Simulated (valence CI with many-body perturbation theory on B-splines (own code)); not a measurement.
Results of a calculation; reference values are marked as such.
Hyperfine factors and g values of Lr30+

Method: relativistic CI+MBPT: five valence electrons over a frozen Dirac-Fock core [Xe] 4f14, radial functions for each j: 7 s, 7 p, 8 d, 6 f, 4 g, 1 h, with the one-electron correlation potential Σ1 (screened to all orders), the two-electron term Σ2, the three-electron term Σ3, Breit, model QED; selected single and double excitations, second order for the rest (own B-spline code, finite nucleus).

The last digits are not significant, and no measured levels were compared; by estimate large intervals hold to a few tenths of a per cent, small ones and those within an open d or f shell to about a per cent. Only levels of the ground parity were solved; by the run's estimate the other parity begins above the list, which can be wrong where configurations are misplaced.

A/g_I is the dipole constant over the nuclear g factor μ/I (μ in nuclear magnetons, uniformly magnetised nucleus), B/Q the quadrupole constant per barn. Both hold the static response of the core; the bare values leave it out. Large factors of s and p1/2 electrons are usually good to 5 to 10 %; those of open d and f shells near neutrality can be off by tens of per cent, and small factors of p3/2, d and f electrons come from cancelling terms and can be off by a factor of two or in sign, in half-filled shells by more. B is blank for J = 1/2, where it vanishes, and for nearly pure S terms. Energies count from the lowest level.

Levels are named by their leading jj configuration (3d3/2^4 stands for four electrons in 3d with j = 3/2), which in mixed levels can hold well under half, so a name can repeat and another be missing. Letters in brackets count levels of one name in rising energy.

| Level | E (eV) | g | A/g_I (MHz) | A/g_I bare | B/Q (MHz/b) | B/Q bare |
| --- | --- | --- | --- | --- | --- | --- |
| (5d3/2^4 5d5/2) J=5/2 | 0.000 | 1.270 | 5280 | 7930 | 17600 | 15600 |
| (5d3/2^3 5d5/2^2) J=5/2 [a] | 18.934 | 1.341 | 1400 | 4230 | 5670 | 4870 |
| (5d3/2^3 5d5/2^2) J=7/2 [a] | 22.149 | 1.174 | 7440 | 9100 | 22200 | 20300 |
| (5d3/2^3 5d5/2^2) J=3/2 [a] | 22.557 | 1.147 | 10400 | 12300 | 16500 | 15100 |
| (5d3/2^3 5d5/2^2) J=11/2 | 22.953 | 1.103 | 11000 | 12400 | -3500 | -3800 |
| (5d3/2^3 5d5/2^2) J=9/2 | 24.114 | 1.138 | 9360 | 10900 | 20500 | 18600 |
| (5d3/2^3 5d5/2^2) J=5/2 [b] | 25.000 | 1.129 | 9920 | 11500 | -1430 | -1170 |
| (5d3/2^3 5d5/2^2) J=1/2 | 25.935 | 1.754 | -12800 | -6950 |  |  |
| (5d3/2^3 5d5/2^2) J=7/2 [b] | 26.169 | 1.067 | 12600 | 13800 | -24500 | -22400 |
| (5d3/2^3 5d5/2^2) J=3/2 [b] | 30.824 | 0.802 | 22600 | 22000 | -22600 | -20700 |
| (5d3/2^2 5d5/2^3) J=5/2 [a] | 40.827 | 1.331 | 294 | 2720 | 939 | 861 |
| (5d3/2^2 5d5/2^3) J=7/2 [a] | 43.255 | 1.216 | 5900 | 7850 | -560 | -515 |
| (5d3/2^2 5d5/2^3) J=11/2 | 43.791 | 1.097 | 10800 | 12000 | 221 | 220 |
| (5d3/2^2 5d5/2^3) J=9/2 [a] | 44.136 | 1.148 | 8720 | 10300 | -1770 | -1630 |
| (5d3/2^2 5d5/2^3) J=1/2 [a] | 44.972 | 0.449 | 38700 | 36400 |  |  |
| (5d3/2^2 5d5/2^3) J=13/2 | 45.525 | 1.074 | 11900 | 13000 | -33.2 | -5.77 |
| (5d3/2^2 5d5/2^3) J=3/2 [a] | 45.689 | 1.169 | 8240 | 9990 | 42.9 | -27.6 |
| (5d3/2^2 5d5/2^3) J=5/2 [b] | 45.881 | 1.020 | 14000 | 14800 | -1950 | -1700 |
| (5d3/2^2 5d5/2^3) J=9/2 [b] | 47.689 | 1.110 | 10300 | 11700 | 551 | 516 |
| (5d3/2^2 5d5/2^3) J=7/2 [b] | 48.137 | 0.990 | 15400 | 16100 | -650 | -553 |
| (5d3/2^2 5d5/2^3) J=5/2 [c] | 48.438 | 1.056 | 12500 | 13500 | 1530 | 1320 |
| (5d3/2^2 5d5/2^3) J=3/2 [b] | 48.558 | 0.867 | 20300 | 20100 | 1580 | 1510 |
| (5d3/2^2 5d5/2^3) J=1/2 [b] | 50.135 | 1.755 | -15500 | -10100 |  |  |
| (5d3/2^2 5d5/2^3) J=7/2 [c] | 50.482 | 1.036 | 13600 | 14500 | 402 | 339 |
| (5d3/2^2 5d5/2^3) J=9/2 [c] | 52.718 | 1.106 | 10500 | 11800 | 4840 | 4540 |
| (5d3/2^2 5d5/2^3) J=3/2 [c] | 56.229 | 1.187 | 7290 | 9120 | -3970 | -3670 |
| (5d3/2^2 5d5/2^3) J=5/2 [d] | 57.503 | 1.186 | 7300 | 9110 | 3630 | 3420 |
| (5d3/2 5d5/2^4) J=5/2 [a] | 65.769 | 1.251 | 3180 | 5040 | -6880 | -6030 |
| (5d3/2 5d5/2^4) J=7/2 [a] | 68.311 | 1.189 | 7090 | 8890 | -24100 | -22000 |
| (5d3/2 5d5/2^4) J=3/2 [a] | 68.925 | 1.014 | 12800 | 13200 | -17200 | -15600 |
| (5d3/2 5d5/2^4) J=11/2 | 69.161 | 1.078 | 11500 | 12600 | 3260 | 3610 |
| (5d3/2 5d5/2^4) J=9/2 | 70.653 | 1.120 | 9720 | 11000 | -24000 | -21800 |
| (5d3/2 5d5/2^4) J=5/2 [b] | 71.794 | 1.114 | 10000 | 11300 | 3550 | 3200 |
| (5d3/2 5d5/2^4) J=7/2 [b] | 72.603 | 1.022 | 13600 | 14300 | 27200 | 24900 |
| (5d3/2 5d5/2^4) J=1/2 | 74.115 | 1.367 | -6180 | -4740 |  |  |
| (5d3/2 5d5/2^4) J=3/2 [b] | 78.654 | 0.859 | 21700 | 21700 | 25600 | 23500 |
| (5d5/2^5) J=5/2 | 92.936 | 1.163 | 7250 | 8660 | -22800 | -20500 |

The run behind this took 4.9 min (wall time) on one thread of Arm Neoverse V2. The host was shared with other jobs.
